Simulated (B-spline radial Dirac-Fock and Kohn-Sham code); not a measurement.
Magnetic form factor of the 4d shell of Hs⁷⁰⁺

System: Hs⁷⁰⁺ in the configuration [Kr] 4d2 (predicted ground configuration).

Input of the calculation (task.json; shells as n, l, electrons):

```json
{"items": [{
  "Z": 108,
  "q": 70,
  "cfg": [[1, 0, 2], [2, 0, 2], [2, 1, 6], [3, 0, 2], [3, 1, 6], [3, 2, 10], [4, 0, 2], [4, 1, 6], [4, 2, 2]],
  "A": 269,
  "rrms": 5.9666,
  "do": ["scatter"],
  "s": [0.0, 0.07, 0.08, 0.1, 0.12, 0.14, 0.17, 0.2, 0.25, 0.3, 0.36, 0.44, 0.53, 0.64, 0.77, 0.93, 1.12, 1.35, 1.63, 1.97, 2.38, 2.87, 3.47],
  "pz": [0, 0.1, 0.2, 0.3, 0.4, 0.5, 0.6, 0.8, 1.0, 1.2, 1.4, 1.6, 1.8, 2.0, 2.5, 3.0, 4.0, 5.0, 7.0, 10.0, 15.0, 20.0, 30.0, 40.0, 60.0, 100.0],
  "hv_scatter": [2000, 5000, 8047.8, 10000, 50000, 100000, 500000, 1000000]
}]}
```

Command: `python xray_run.py task.json out`

These are calculated numbers from a radial B-spline solver; the model is relativistic Hartree-Fock (Dirac-Fock) wave functions, averaged over the configuration. ⟨j_K⟩ is the integral of the 4d radial density with the spherical Bessel function j_K(4πsr), s = sin θ/λ.

```csv
s (Å⁻¹),⟨j0⟩,⟨j2⟩,⟨j4⟩
0,1.0000,0.0000,0.0000
0.07,0.9975,0.0010,0.0000
0.08,0.9968,0.0013,0.0000
0.1,0.9950,0.0020,0.0000
0.12,0.9928,0.0029,0.0000
0.14,0.9902,0.0039,0.0000
0.17,0.9856,0.0058,0.0000
0.2,0.9801,0.0079,0.0000
0.25,0.9690,0.0123,0.0001
0.3,0.9557,0.0176,0.0001
0.36,0.9367,0.0250,0.0002
0.44,0.9068,0.0366,0.0005
0.53,0.8673,0.0517,0.0010
0.64,0.8118,0.0724,0.0021
0.77,0.7380,0.0989,0.0042
0.93,0.6392,0.1325,0.0084
1.12,0.5172,0.1702,0.0160
1.35,0.3746,0.2069,0.0292
```

Radial moments of the shell: ⟨r²⟩ = 0.06815, ⟨r⁴⟩ = 0.006761, ⟨r⁶⟩ = 0.0008701 in powers of bohr.
